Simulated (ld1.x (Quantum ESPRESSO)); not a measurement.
**Configuration tests for astatine (PAW)**

| Property | Result |
| --- | --- |
| Element | At (Z = 85) |
| Generator | ld1.x (Quantum ESPRESSO) 7.5 |
| Type | PAW |
| Functional | LDA (PZ) |
| Relativity | scalar-relativistic |
| Frozen core | [Kr] 4d10 4f14 |
| Valence charge | 25 |
| Reference configuration | 5s2 5p6 5d10 6s2 6p5 |
| Partial waves | 5s (bound): rcut 1.05, rcutus 1.35 bohr; 6s (bound): rcut 1.05, rcutus 1.35 bohr; 5p (bound): rcut 1.25, rcutus 1.60 bohr; 6p (bound): rcut 1.25, rcutus 1.60 bohr; 5d (bound): rcut 0.90, rcutus 1.05 bohr; 5d channel at -2.2 Ry: rcut 0.90, rcutus 1.05 bohr; 5f channel at 0.35 Ry: rcut 1.40, rcutus 1.60 bohr; 5f channel at 2.75 Ry: rcut 1.40, rcutus 1.60 bohr |
| Local potential | all-electron potential smoothed inside 1.55 bohr (lloc = -1) |
| Core correction | a·sin(br)/r model core, default radius (ld1.x builds one for every PAW set, though the input has nlcc=.false.) |
| Augmentation charge | PSQ, inside the norm-conserving radii |

Energies are relative to the spin-unpolarised reference configuration 5s2 5p6 5d10 6s2 6p5; without spin polarisation the order of configurations can differ from experiment. Not all tests gave a result: test run stopped at test 5 of 9 (negative rho). The frozen-core shift is the all-electron ΔE with the core orbitals held at their reference shape minus the fully relaxed ΔE.

(1) Give the all-electron excitation energy and the error of the potential for: 5s2 5p6 5d10 6s2 6p4; 5s2 5p6 5d10 6s2 6p3; 5s2 5p6 5d10 6s2 6p2; 5s2 5p5 5d10 6s2 6p5.

Results:

(1)

| valence configuration | charge | ΔE all-electron (eV) | error AE − PS (meV) | frozen-core shift (meV) |
| --- | --- | --- | --- | --- |
| 5s2 5p6 5d10 6s2 6p4 | +1 | 10.692 | -3.1 | +4.0 |
| 5s2 5p6 5d10 6s2 6p3 | +2 | 29.654 | -7.2 | +11 |
| 5s2 5p6 5d10 6s2 6p2 | +3 | 57.609 | -11 | n/a |
| 5s2 5p5 5d10 6s2 6p5 | +1 | 124.753 | -60 | n/a |

Time and hardware: the calculation behind this needed 4.1 s (wall time) on one thread (processor not recorded).
